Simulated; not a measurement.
`C=N[SiH](C)O` + `[SiH3]S` → `C[SiH](O)S[SiH3]` + `C=N`  (ligand exchange at the Si–N bond)

Computed with an electronic-structure code on PBE0-D4/def2-TZVP structures; ΔE is electronic, products minus reactants. CCSD(T)/CBS is the MP2 limit (def2-TZVPP, def2-QZVPP) plus CCSD(T) − MP2 in def2-TZVPP, frozen cores. This one scheme is used for every species. DFT in def2-TZVPP. Each species was taken in one conformer, which may not be the lowest.

| level | ΔE (kJ/mol) | difference from CCSD(T)/CBS |
| --- | --- | --- |
| LDA (SPW92) | -23.7 | 3.3 |
| PBE-D4 | -31.1 | -4.1 |
| r2SCAN-D4 | -26.5 | 0.5 |
| B97M-V | -24.9 | 2.1 |
| PBE0-D4 | -30.7 | -3.7 |
| BHLYP-D4 | -22.2 | 4.8 |
| CAM-B3LYP-D4 | -17.8 | 9.2 |
| ωB97X-V | -24.4 | 2.6 |
| PBE-QIDH | -27.5 | -0.5 |
| PBE | -26.7 | 0.3 |
| r2SCAN | -25.4 | 1.6 |
| RPA@PBE/def2-TZVPP | -22.6 | 4.4 |
| HF/def2-TZVPP | -11.0 | 16.0 |
| CCSD/def2-TZVPP | -21.7 | 5.3 |
| MP2/def2-QZVPP | -28.1 | -1.1 |
| MP2/CBS(def2) | -29.5 | -2.5 |
| CCSD(T)/CBS | -27.0 | 0 |

(1) What do rigid-rotor, harmonic-oscillator terms from PBE0-D4/def2-TZVP frequencies (298.15 K, 1 bar) make of the CCSD(T)/CBS value? (Best estimate.)

Largest T1 diagnostic among the species: 0.012.

## Answers

(1) The program gave: ΔZPE = +7.9 kJ/mol, ΔH = -18.1 kJ/mol, ΔS = 0 J/(mol·K), ΔG = -18.0 kJ/mol. Modes under 50 cm⁻¹ make the entropy rough.

Leaving LDA and LC-ωPBE aside and taking each functional with its dispersion term where it has one, the values, not all of them listed here, spread over 14.3 kJ/mol, from revPBE-D4 to CAM-B3LYP-D4. LDA lies +3.0 kJ/mol from PBE without D4. In def2-TZVPP, CCSD(T) changes the Hartree–Fock value by −13.5 kJ/mol (the triples alone add −2.8 kJ/mol) and MP2 changes it by −16.0 kJ/mol.

CCSD(T)/CBS has its own doubt, a few kJ/mol and more with outer-core shells, so smaller differences from it don't rank the levels.

Wall-clock times of runs on species here (5 to 13 atoms): revPBE-D4/def2-TZVPP single point (4 runs), 1 to 1.4 s each; BHLYP-D4/def2-TZVPP single point (4 runs), 1.1 to 2.7 s each; B3LYP-D4/def2-TZVPP single point (4 runs), 0.95 to 3.9 s each; wB97X-V/def2-TZVPP single point (4 runs), 3 to 5.5 s each; PBE0-D4/def2-TZVP relaxation (4 runs), 7.5 to 32 s each; PBE0-D4/def2-TZVP vibrational analysis (4 runs), 11 s to 2.1 min each. They ran on 2 to 4 threads of Intel Xeon 6975P-C (where recorded). Some hosts were shared with other jobs. The program was a development build.
